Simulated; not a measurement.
Values are calculated unless marked as measured or tabulated.
Dispersion coefficients C6 (hartree bohr^6) between ground-configuration atoms and ions, from the Casimir-Polder integral (3/pi) of alpha_A(iw) alpha_B(iw). Code: a radial shooting solver on a logarithmic mesh with Libxc functionals. Model: non-relativistic Kohn-Sham, LDA (Slater exchange, Perdew-Wang correlation), spin-polarised, spherical densities, point nucleus; open shells are filled with parallel spins first (spin-orbit coupling, left out, can overturn this in heavy ions). Response by self-consistent Sternheimer equations with the Hartree and adiabatic LDA kernel. For heavy and open-shell atoms this level of theory can miss by tens of per cent.

\begin{tabular}{lrrrrrr}
C6 & Ge & In & He+ & Rh3+ & P3+ & V \\ \hline
Ge & 383.4 &  &  &  &  &  \\
In & 538.2 & 767.8 &  &  &  &  \\
He+ & 5.243 & 7.009 & 0.1251 &  &  &  \\
Rh3+ & 71.00 & 95.16 & 1.625 & 21.19 &  &  \\
P3+ & 75.58 & 103.0 & 1.243 & 16.60 & 16.05 &  \\
V & 572.7 & 825.6 & 6.872 & 93.96 & 106.5 & 896.5 \\
\end{tabular}

Static polarisabilities (bohr^3): Ge ([Ar] 3d10 4s2 4p2) 44.28, In ([Kr] 4d10 5s2 5p1) 73.98, He+ (1s1) 0.3266, Rh3+ ([Kr] 4d6) 4.634, P3+ ([Ne] 3s2) 6.485, V ([Ar] 3d3 4s2) 85.09. The combination rule 2 Ca Cb / ((alpha_b/alpha_a) Ca + (alpha_a/alpha_b) Cb) gives 16.54 for P3+-Rh3+, against 16.60 from the integral.

Timing: 6 timed runs behind this needed 0.06 to 1.3 s of wall time each (median 0.73 s), on one thread (processor not recorded).
